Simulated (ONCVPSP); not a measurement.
# LDA (Perdew-Zunger) ONCV dataset for Sn (Z = 50), scalar-relativistic all-electron reference.

The input file (ONCVPSP 4.0.1):

```
# ATOM AND REFERENCE CONFIGURATION
# atsym  z   nc   nv     iexc    psfile
  Sn 50.00    8    3        3      upf
#
#   n    l    f
    1    0    2.00
    2    0    2.00
    2    1    6.00
    3    0    2.00
    3    1    6.00
    3    2   10.00
    4    0    2.00
    4    1    6.00
    4    2   10.00
    5    0    2.00
    5    1    1.75
#
# PSEUDOPOTENTIAL AND OPTIMIZATION
# lmax
    2
#
#   l,   rc,      ep,       ncon, nbas, qcut
    0    1.55    0.00    4    9    5.40
    1    2.75    0.00    3    8    3.40
    2    1.10    0.00    5    8    9.50
#
# LOCAL POTENTIAL
# lloc, lpopt,  rc(5),   dvloc0
    4    3    0.95   -1.00
#
# VANDERBILT-KLEINMAN-BYLANDER PROJECTORs
# l, nproj, debl
    0    1    0.70
    1    2    0.70
    2    1    0.70
#
# MODEL CORE CHARGE
# icmod, fcfact, rcfact
    3    5.50    1.65
#
# LOG DERIVATIVE ANALYSIS
# epsh1, epsh2, depsh
   -3.00    5.00    0.02
#
# OUTPUT GRID
# rlmax, drl
    6.00    0.01
#
# TEST CONFIGURATIONS
# ncnf
    4
# nvcnf
#   n    l    f
    3
    4    2   10.00
    5    0    2.00
    5    1    2.00
#
    3
    4    2   10.00
    5    0    2.00
    5    1    1.00
#
    3
    4    2   10.00
    5    0    2.00
    5    1    0.00
#
    3
    4    2   10.00
    5    0    1.00
    5    1    2.00
#
```

Command:

```bash
oncvpsp.x < Sn.dat > Sn.out
```

Resulting log (shortened: citation, most of the input echo, consistency checks and plot data are left out):

```
ONCVPSP  (Optimized Norm-Conservinng Vanderbilt PSeudopotential)
scalar-relativistic version 4.0.1

#   n    l    f        energy (Ha)
    1    0    2.00    -1.0650698E+03
    2    0    2.00    -1.6087887E+02
    2    1    6.00    -1.4451642E+02
    3    0    2.00    -3.1080589E+01
    3    1    6.00    -2.5733190E+01
    3    2   10.00    -1.7475927E+01
    4    0    2.00    -4.9794921E+00
    4    1    6.00    -3.3590203E+00
    4    2   10.00    -1.0194301E+00
    5    0    2.00    -4.6034110E-01
    5    1    1.75    -1.9917266E-01

Reference configufation results
  iterations    24
  all-electron total energy (Ha)   -6.17182358D+03

Begin loop to  construct optimized pseudo wave functions
and semi-local pseudopoentials for all angular momenta

Calculating optimized projector #   1

 for l=   0

    Fraction of norm inside rc  0.139785
    Optimizing pswf for qcut=   5.40 a_B^-1,  ecut=  14.58 Ha

optimize: ERROR ps0norm > uunorm, code will stop
```

The run stopped because the continuity conditions at rc already need more norm inside rc than the all-electron wave has, so norm conservation cannot be met.

The run took about 0.3 s on one core of a shared server CPU.
